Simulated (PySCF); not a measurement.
`BrC1CCCCC1`, C6H11Br: shieldings with and without spin–orbit coupling

Atoms are numbered as in `[Br:1][CH:2]1[CH2:3][CH2:4][CH2:5][CH2:6][CH2:7]1`. Each H is labelled by its parent atom. Ha(C3), Ha(C4), Ha(C5), Ha(C6), Ha(C7) are cis to Br1 on the ring; Hb(C3), Hb(C4), Hb(C5), Hb(C6), Hb(C7) are trans to Br1 on the ring.

[PySCF 2.14 with density-fitted X2C routines: GIAO shieldings; PBE0/pcSseg-1 (x2c-TZVPall-2c with s functions decontracted on Br), no solvent, Gaussian nuclear model, PBE0-D3(BJ)/def2-SVP geometry]

Equivalent atoms are averaged.

Isotropic shieldings, scalar-relativistic X2C:
```csv
atoms,σ (ppm)
Br1,2228
C2,119.9
C3/C7,146.6
C4/C6,161.9
C5,155.9
H(C2),26.91
Ha(C3)/Ha(C7),29.36
Hb(C3)/Hb(C7),29.67
Ha(C4)/Ha(C6),29.23
Hb(C4)/Hb(C6),29.94
Ha(C5),29.62
Hb(C5),30.18
```

Question: Give the shieldings of the two-component calculation and the changes.

Answer: 
```tsv
atoms	place against the nearest atom past Zn	spin change	σ, full (ppm)
Br1	itself	+313	2541
C2	bonded	+10.2	130.1
C3/C7	2 bonds away	+0.7	147.3
C4/C6	3 bonds away	+0.2	162.1
C5	4 bonds away	+0.6	156.4
H(C2)	2 bonds away	0.00	26.91
Ha(C3)/Ha(C7)	3 bonds away	-0.03	29.33
Hb(C3)/Hb(C7)	3 bonds away	+0.09	29.76
Ha(C4)/Ha(C6)	4 bonds away	+0.04	29.26
Hb(C4)/Hb(C6)	4 bonds away	+0.02	29.96
Ha(C5)	5 bonds away	+0.02	29.64
Hb(C5)	5 bonds away	0.00	30.18
```

Spin change: spin–orbit X2C less spin-free X2C; at a heavy nucleus it also holds the spin-dependent field terms, which shield all compounds of the element alike (a few ppm at F already). Among H and C the largest spin change is at C2 (bonded): shielded by 10.2 ppm, so its chemical shift falls against a spin-free estimate.

Question: How much does spin–orbit coupling lower the total energy, and what happens to the HOMO–LUMO gap?

Answer: With screened-nuclear spin–orbit coupling the energy falls by 2.1 eV, nearly all of it in the cores of the heavy atoms; the gap goes from 7.77 to 7.67 eV.

Time and hardware: of two timed runs behind this (inputs of 18 atoms), the shorter took 55 s of wall time and the longer 2.6 min, on one thread of Arm Neoverse V2. The hosts were shared with other jobs, which can slow a run.
